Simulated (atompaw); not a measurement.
# C: PAW (atompaw) pseudisation with LDA (PW92), scalar-relativistic reference atom.

atompaw 4.2.0.5 was run on this input:

```
C 6
LDA-PW scalarrelativistic loggrid 1500 logderivrange -3 5 201
2 2 0 0 0 0
2 1 2
0 0 0
c
v
v
1
1.75 1.30 1.65 1.55
y
-0.7
n
y
3.85
n
custom polynom gramschmidtortho besselshape
bessel
1.75
1.40
1.75
1.75
PWSCFOUT
UPFDX 0.0125d0 UPFXMIN -7.d0 UPFZMESH 6.d0
END
```

Command:

```bash
atompaw < C.input > C.log
```

Output (summary file):

```
Completed calculations for C (AE)

 Exchange-correlation type: LDA, Perdew-Wang correlation

 Radial integration grid is logarithmic
 r0 =   1.2320561E-03 h =   7.3923368E-03   n =      1500 rmax =   8.0000000E+01

 Scalar relativistic calculation

 AEatom converged in  27 iterations
   nz     =   6.00
   delta  =       1.981865874623E-17

 All Electron Orbital energies:
  n  l      occupancy      energy
  1  0      2.0000000E+00 -1.9903940E+01
  2  0      2.0000000E+00 -1.0024705E+00
  2  1      2.0000000E+00 -3.9805830E-01

 Total energy
   Total                    :      -74.88119142457295

 ---
 Completed calculations for C (SC)

 Exchange-correlation type: LDA, Perdew-Wang correlation

 Radial integration grid is logarithmic
 r0 =   1.2320561E-03 h =   7.3923368E-03   n =      1500 rmax =   8.0000000E+01

 Scalar relativistic calculation

 SCatom converged in   1 iterations
   nz     =   6.00
   delta  =       2.941452946560E-19

 Valence Electron Orbital energies:
  n  l      occupancy      energy
   2  0      2.0000000E+00 -1.0024705E+00
   2  1      2.0000000E+00 -3.9805830E-01

 Total energy
   Total                    :      -74.88119142410561
   Valence                  :      -17.07637637485313

 PAW parameters:
       lmax =            1
         rc =    1.7497974461847963
        irc =          983
   rc_shape =    1.3015609543487630
    rc_vloc =    1.6492463805084752
    rc_core =    1.5544693562148060
   Vloc: truncated form - Vps(r)=A.sin(qr)/r for r<rc
   Projector type: polynomial pseudization + Gram-Schmidt ortho.
   Bessel compensation charge shape zeroed at   1.3016E+00

 Number of basis functions     4
 No.   n  nodes  l      Energy         Cp coeff         Occ
  1    2    1    0   -0.1002470E+01  0.1000000E+01  0.2000000E+01
  2  999    2    0   -0.7000000E+00  0.2307320E+01  0.0000000E+00
  3    2    0    1   -0.3980583E+00  0.1000000E+01  0.2000000E+01
  4  999    1    1    0.3850000E+01 -0.7105456E-01  0.0000000E+00

 Eigenvalues of overlap operator (in the basis of projectors):
    1        2.85724375E-01
    2        6.15296232E-01
    3        9.79477439E+00
    4        5.31974180E+04

 Orbital leakage outside PAW augmentation regions
   orb  is_core?  %out_of_sphere
   1 0    T           0.00
   2 0    F          34.22
   2 1    F          43.06

 Summary of PAW energies
   Total valence energy     :    -17.07638734777721
   Smooth energy            :     14.23756324546601
   One center               :    -31.31395059324321
   Smooth kinetic           :      5.02747697850118
   Vloc energy              :      3.11882797680944
   Smooth exch-corr         :     -2.70589572861542
   One-center xc            :     -6.75324864177349
```

The run took about 1.8 s on one core of a shared server CPU.
